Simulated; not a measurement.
Two isomers of CH3BClFO: A = `BC(O)(F)Cl`, B = `OB(Cl)CF`.

Gas-phase electronic energies from the program, PBE0-D4/def2-TZVP geometries. CCSD(T)/CBS is the MP2 limit (def2-TZVPP, def2-QZVPP) plus CCSD(T) − MP2 in def2-TZVPP, frozen cores. DFT in def2-TZVPP. B3LYP here is the variant with VWN-RPA as its local correlation; programs differ in this. One conformer a species, not always the lowest. Close contacts that the SMILES don't draw, and that count in the energies: O···B 1.81 Å in `BC(O)(F)Cl`.

A:

Z-matrix (Å, degrees):
```
B
O 1 1.810
C 1 1.545 2 50.8
H 1 1.192 2 108.6 3 -109.4
H 1 1.187 2 108.0 3 113.8
H 2 0.968 1 109.6 3 97.6
F 3 1.346 1 121.2 2 -102.6
Cl 3 1.742 1 125.0 2 103.6
```

B:

```xyz
8

O     0.845   -1.265    0.832
B     0.365   -0.017    0.659
Cl    0.689    1.155    1.917
C    -0.460    0.378   -0.629
F    -0.876    1.692   -0.656
H     0.643   -1.873    0.116
H    -1.350   -0.263   -0.710
H     0.143    0.192   -1.529
```

Question: Which is lower in electronic energy at CCSD(T)/CBS, and by how much? (Best estimate.)

Answer: Computed: B, by 82.2 kcal/mol.

Question: Give E(B) − E(A) in kcal/mol with PBE0-D4, B2PLYP, B3LYP-D4, BLYP-D4, CCSD(T)/def2-TZVPP, r2SCAN-D4, MP2/def2-TZVPP. (An estimate is asked.)

Answer: The calculation gave: PBE0-D4 -80.7, B2PLYP -82.7, B3LYP-D4 -82.1, BLYP-D4 -79.5, CCSD(T)/def2-TZVPP -81.7, r2SCAN-D4 -80.3, MP2/def2-TZVPP -82.8. None reverses the order clearly.

Question: Does the order hold for the free energy at 298.15 K (harmonic terms from PBE0-D4)? (An estimate is asked.)

Answer: the program gave: Yes: G(B) − G(A) = -80.2 kcal/mol, for one conformer each.

Largest T1 diagnostic: 0.013.

From r2SCAN to r2SCAN0 (25 % exact exchange), in def2-TZVPP and without D4, E(B) − E(A) moves by −2.2 kcal/mol. At CCSD(T), def2-SVP lies −1.3 kcal/mol from the extrapolated value and def2-TZVPP +0.5 kcal/mol.

Wall times of runs on species here (8 atoms): BLYP-D4/def2-TZVPP single point (2 runs), 2.2 to 2.8 s each; CCSD(T)/def2-SVP single point (2 runs), 4.1 to 4.8 s each; B3LYP-D4/def2-TZVPP single point (2 runs), 4.6 to 6 s each; MP2/def2-QZVPP single point (2 runs), 19 to 33 s each; PBE0-D4/def2-TZVP relaxation (2 runs), 34 to 66 s each; PBE0-D4/def2-TZVP vibrational analysis (2 runs), 2 to 2.6 min each. They ran on 2 threads of Arm Neoverse V1 or Arm Neoverse V2. The hosts were shared with other jobs. The program was a development build.
